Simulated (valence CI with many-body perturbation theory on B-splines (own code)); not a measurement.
**Rn XLVII: what the settings do**

Calculated by valence CI with perturbative core correlation (CI+MBPT): four valence electrons over a frozen Dirac-Fock core [Kr], radial functions for each j: 6 s, 6 p, 5 d, 5 f, 1 g, with the one-electron correlation potential Σ1 (screened to all orders), the two-electron term Σ2, the three-electron term Σ3, Breit, model QED; selected single and double excitations, second order for the rest, scaled by the run's own slope (own B-spline code, finite nucleus).

No measured spectrum was set against this ion. As an estimate, large intervals hold to a few tenths of a per cent, small ones and those within an open d or f shell to about a per cent. Only levels of the ground parity were solved; by the run's estimate the other parity begins above the list, which can be wrong where configurations are misplaced.

The reference run has the lowest level (4d3/2^4) J=0 and an ionisation energy of 2469.15 eV. Its largest variational space holds 8783 state functions.

Levels are named by their leading jj configuration (3d3/2^4 stands for four electrons in 3d with j = 3/2), which in mixed levels can hold well under half, so a name can repeat and another be missing. Letters in brackets count levels of one name in rising energy.

Changed runs:
A. scale of Σ1 1 → 0; scale of Σ2 1 → 0; three-electron term on → off; lowest core n in screening and Σ2 2 → 1
B. factor on the speed of light 1 → 10; QED terms on → off
C. scale of Σ1 1 → 0
D. box radius (bohr) 3.1772 → 0.46 (bad on purpose)

Excitation energies of the reference run in cm⁻¹, and shifts in cm⁻¹:

```csv
Level,Reference,A,C,D
(4d3/2^3 4d5/2) J=1,292422,-2516,-1117,
(4d3/2^3 4d5/2) J=4,342522,+1623,-1130,
(4d3/2^3 4d5/2) J=2,352494,+366,-1152,
(4d3/2^3 4d5/2) J=3,364698,+1924,-1149,
(4d3/2^2 4d5/2^2) J=0 [a],619783,-4139,-2228,
(4d3/2^2 4d5/2^2) J=2 [a],620190,-3263,-2203,
(4d3/2^2 4d5/2^2) J=4 [a],633812,-1812,-2243,
(4d3/2^2 4d5/2^2) J=3 [a],638578,-1309,-2243,
(4d3/2^2 4d5/2^2) J=5,656539,+1007,-2243,
(4d3/2^2 4d5/2^2) J=6,670937,+2248,-2253,
(4d3/2^2 4d5/2^2) J=1,673166,-1108,-2251,
(4d3/2^2 4d5/2^2) J=3 [b],685308,+1087,-2235,
Ionisation energy (eV),2469.15,-5.54,-2.97,-532.50
```

A blank means that the level has no clear partner in that run.

Run B ends with another lowest level, (4d3/2^2 4d5/2^2) J=0, and an ionisation energy of 2442.33 eV.

Time and hardware: 5 timed runs behind this took 19 to 40 s of wall time each (median 38 s), on one thread of Intel Xeon Platinum 8559C (Emerald Rapids). The hosts were shared with other jobs.
